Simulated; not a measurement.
All-electron atom: Sb47+ in [He] 2s2.

Calculated with a radial shooting solver on a logarithmic mesh with Libxc functionals: scalar-relativistic Kohn-Sham, LDA (Slater exchange, Perdew-Wang correlation), spin-polarised, spherical densities, point nucleus.

Energy parts (eV):
total: -89516.842
kinetic: 96006.562
electron-nucleus: -187902.534
Hartree: 3432.376
exchange-correlation: -1053.245

Orbitals (lengths in bohr, moments of r in powers of bohr; r(max) is where P^2 peaks):
orbital  occ.  eigenvalue (eV)   r(max)     <r^2>
1s          2        -34834.75  0.01833  0.001084
2s          2        -8381.151  0.09995   0.01568

The highest occupied level is 2s at -8381.2 eV. For comparison, the ionisation energy in NIST's Atomic Spectra Database is 8455 eV (theoretical). In exact Kohn-Sham theory the highest level is minus the ionisation energy, but local and semilocal functionals leave it too shallow, through self-interaction and a potential that decays too fast; potentials with the right tail come closer. Summed over all electrons, <r^2> = 0.03354 bohr^2, which gives a Langevin (diamagnetic) susceptibility term of -0.0266 x 10^-6 cm^3/mol. The density falls to 0.001 e/bohr^3 at r = 0.41 bohr.

Timing: the run behind this took 0.07 s on one thread (processor not recorded).
